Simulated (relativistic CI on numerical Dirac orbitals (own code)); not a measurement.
Cn75+: sensitivity of the levels to the model

Base calculation: Dirac-Coulomb-Breit CI, orbitals from a KLI potential per configuration, model QED, unscaled Slater integrals.

CI space (outside the closed core [Ar] 3d10): 4s²4p⁶4d, 4s²4p⁶4f, 4s²4p⁵4d², 4s²4p⁵4d4f, 4s4p⁶4d², 4s4p⁶4d4f, 4s²4p⁶5s, 4s²4p⁶5p, 4s²4p⁵4d5s, 4s²4p⁶5d, 4s²4p⁶5f, 4s²4p⁶5g, 4s²4p⁵4d5p, 4s4p⁶4f5s, 4p⁶4d²4f, 4s²4p⁵4d5d, 4s²4p⁶6s, 4p⁶4d³, 4p⁵4d⁴, 4p⁵4d³4f, 4p⁶4d4f², 4p⁶4f³, 4p⁵4d²4f², 4p⁵4d4f³, 4p⁶4f²5s, 4s4p⁶4f², 4s4p⁵4f³, 4s4p⁶4f5p, 4s4p⁵4f²5p, 4p⁶4f²5p. Double excitations out of closed p, d and f shells are left out; levels of such configurations are missing from the list, as are those of other unlisted configurations, and high levels can miss mixing partners. These lack a partner that the ground configuration has and come out too high: 4s²4p⁵4d5s, 4s²4p⁵4d5p, 4s²4p⁵4d5d, 4s²4p⁶5d, 4s²4p⁶5f.

Variants: (1) QED terms removed; (2) configuration mixing switched off. Shifts of the energy above 4s²4p⁶4d ²D3/2, in eV, for the lowest level and the first level of each name with at least 55 % of one term (blank where a level changes its place among those of its configuration and J or its character, or is not in the variant):

| Level | Base | Δ(1) | Δ(2) |
| --- | --- | --- | --- |
| 4s²4p⁶4d ²D3/2 | 0.000 | 0.000 | 0.000 |
| 4s²4p⁶4d ²D5/2 | 163.877 | -0.290 | +0.016 |
| 4s²4p⁵4d² ⁴D°1/2 | 305.462 | +1.865 | -2.407 |
| 4s²4p⁵4d² ⁴G°9/2 | 463.844 | +1.589 | -2.095 |
| 4s²4p⁵4d² ²H°11/2 | 472.032 | +1.589 | -2.024 |
| 4s²4p⁵4d² ²G°9/2 | 486.547 | +1.588 | -2.290 |
| 4s²4p⁵4d² ²P°1/2 | 518.859 | +1.595 | -2.226 |
| 4s²4p⁶4f ²F°5/2 | 548.023 | +0.783 | -25.459 |
| 4s²4p⁶4f ²F°7/2 | 572.520 | +0.102 | +2.380 |
| 4s²4p⁵4d² ⁴G°11/2 | 626.788 | +1.306 | -2.029 |
| 4s²4p⁵4d4f ⁴G5/2 | 803.050 | +2.025 | -2.387 |
| 4s²4p⁵4d4f ⁴D1/2 | 821.507 | +2.025 | -2.261 |

At this charge energies of transitions that change n are usually good to better than 1 %, and those within a shell (Δn = 0) to a few per cent.

Ionisation energy from the two ground configurations alone: base 5892.09 eV.

LS names give the leading component of a level, which can be under half, so a name can repeat, a term be missing and a line seem to break the LS rules.

Time and hardware: 3 timed runs behind this took 20 to 23 s of wall time each, on one thread of Arm Neoverse N1. The hosts were shared with other jobs, which can slow a run.
